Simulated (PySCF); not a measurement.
**Ionisation energy of Md⁸⁴⁺ by level of theory**

Md⁸⁴⁺ [Ne] 3s2 3p5 (2P) → Md⁸⁵⁺ [Ne] 3s2 3p4 (3P), as a difference of total energies. All numbers are calculated (PySCF 2.14, scalar relativity by spin-free X2C-1e, in an even-tempered Gaussian basis (16 s from 32 bohr⁻², ratio 2.5; 13 p from 41 bohr⁻², ratio 2.5; 4 d from 160 bohr⁻², ratio 2.7; 4 f from 240 bohr⁻², ratio 2.7)). Correlated levels: outer shells: 1s2 frozen; virtual orbitals above 40 to 60 times the deepest correlated orbital energy dropped. The calculations carry no spin-orbit coupling.

| method | ionisation energy (eV) |
| --- | --- |
| UHF | 12786.1 |
| LDA | 12786.7 |
| PBE | 12789.0 |
| PBE0 | 12788.8 |
| r2SCAN | 12790.1 |
| BHandHLYP | 12788.6 |
| r2SCAN0 | 12789.6 |
| MP2 (outer shells) | 12787.6 |
| SCS-MP2 (outer shells) | 12787.5 |

Spin-orbit coupling is strong in these open shells (close to jj coupling). The scalar numbers leave it out and a first-order estimate fails, so it can dominate the gap to the real levels.

Breit and QED terms and the two-electron picture change are absent.

For comparison: 12310 ± 200 eV (theoretical estimate listed by NIST; NIST Atomic Spectra Database, ionization energies).
